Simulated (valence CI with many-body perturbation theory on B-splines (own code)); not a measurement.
Hs XLIII in brief

Method: relativistic CI+MBPT: six valence electrons over a frozen Dirac-Fock core [Kr] 4d10 4f14, a basis of 9 s, 9 p, 8 d, 6 f, 3 g, 1 h functions for each j, with the one-electron correlation potential Σ1, the two-electron term Σ2, the three-electron term Σ3, Breit, model QED; selected CI, second order for the rest, scaled by the run's own slope (own B-spline code, finite nucleus).

The last digits are not significant, and no measured levels were compared; by estimate large intervals hold to a few tenths of a per cent, small ones and those within an open d or f shell to about a per cent. The list stops below the first excitations out of the core. The start configuration was taken from a lighter ion of the sequence.

Levels are named by their leading jj configuration (3d3/2^4 stands for four electrons in 3d with j = 3/2), which in mixed levels can hold well under half, so a name can repeat and another be missing.

Rates and lifetimes use the calculated energies. Strong lines usually hold to 10 to 20 %, long lifetimes can be off by a factor of two.

**Question.** What is the ground level?

**Answer.** (5s^2 5p1/2^2 5p3/2^2) J=2, composition 68 % 5s²5p⁴ ³P + 32 % 5s²5p⁴ ¹D, g = 1.335.

**Question.** How well does LS coupling describe the low levels?

**Answer.** Among the lowest 16 levels the leading LS term, summed over configurations, holds 55 % on average. For single configurations the figures are 54 % in LS and 98 % in jj coupling. Terms mix most in the J = 3 level at 1274300 cm⁻¹, where the leading one holds 28 %.

**Question.** What is the ionisation energy?

**Answer.** 1667.2 eV.

**Question.** Among levels below 2648300 cm⁻¹, which E1 lines absorb most strongly from the ground level?

**Answer.** to (5s^2 5p1/2^2 5p3/2 5d5/2) J=3 at 6.116 nm, f = 0.955; to (5s 5p1/2^2 5p3/2^3) J=2 at 3.996 nm, f = 0.347; to (5s 5p1/2^2 5p3/2^3) J=1 at 3.870 nm, f = 0.274.

**Question.** Where does the other parity begin?

**Answer.** At (5s^2 5p1/2^2 5p3/2 5d3/2) J=2, 1247400 cm⁻¹.

Cost: the calculation behind this took 7.2 min on one thread of Intel Xeon at 2.3 GHz. The host was shared with other jobs.
